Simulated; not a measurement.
Species: a nucleus of charge 97.7 with 96 electrons. Configuration: [Rn] 5f10. Calculated with a radial shooting solver on a logarithmic mesh with Libxc functionals: Dirac Kohn-Sham, PBE, spin-unpolarised, spherical densities, finite nucleus; open shells fill j = l - 1/2 first; Fermi nuclear charge, rms radius 5.84 fm (estimated from 0.836 A^(1/3) + 0.57 fm).

Spin-orbit splittings of the eigenvalues, e(l+1/2) - e(l-1/2), with zeta = 2 splitting/(2l+1) and mean radii in bohr:

shell  occ.  splitting (eV)  zeta (eV)  <r> j=l-1/2  <r> j=l+1/2
2p        6            5184       3456      0.04123      0.05227
3p        6            1213      808.7       0.1256       0.1453
3d       10           237.2      94.88       0.1249       0.1306
4p        6           325.8      217.2       0.2874       0.3254
4d       10           58.56      23.43       0.3198       0.3308
4f       14           16.01      4.575       0.3149       0.3202
5p        6           82.42      54.95       0.6130       0.6936
5d       10           12.24      4.895       0.7635       0.7916
5f       10           1.537     0.4391        1.200        1.250
6p        6           12.48      8.323        1.475        1.749

Time and hardware: the run behind this took 0.15 s of wall time on one thread (processor not recorded).
